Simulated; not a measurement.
nido-2,3-C2B4H8 (SiH3 for H, site b on B) (C₂H₁₀B₄Si). Total charge 0; singlet. Geometry PBE-D4/def2-SVP, basis def2-TZVP.

| run | HOMO (eV) | LUMO (eV) |
| --- | --- | --- |
| A | -6.86 | -1.40 |
| B | -6.85 | -1.79 |
| C | -8.92 | 0.47 |
| D | -6.69 | -1.60 |
| E | -7.71 | -0.66 |

Another isomer (singlet) lies 0.06 eV lower at PBE0-D4/def2-TZVP; other spin states weren't run for this one.

Problem. The runs used CAM-B3LYP, LDA (SPW92), PBE, PBE0, r2SCAN. Estimate which is which.

Solution. A r2SCAN (0 % exact exchange); B LDA (SPW92) (0 % exact exchange); C CAM-B3LYP (range-separated); D PBE (0 % exact exchange); E PBE0 (25 % exact exchange). Exact exchange lowers occupied and raises empty levels; among semilocal functionals meta-GGAs tend to open the gap a little, and such runs are hard to tell apart. The gap grows from 5.06 eV (LDA (SPW92)) to 9.39 eV (CAM-B3LYP).

Run times: 5 timed runs behind this (inputs of 17 atoms) took 2.5 to 8 s of wall time each (median 6.5 s), on 4 threads of Arm Neoverse V1. The hosts were shared with other jobs. The program was a development build.
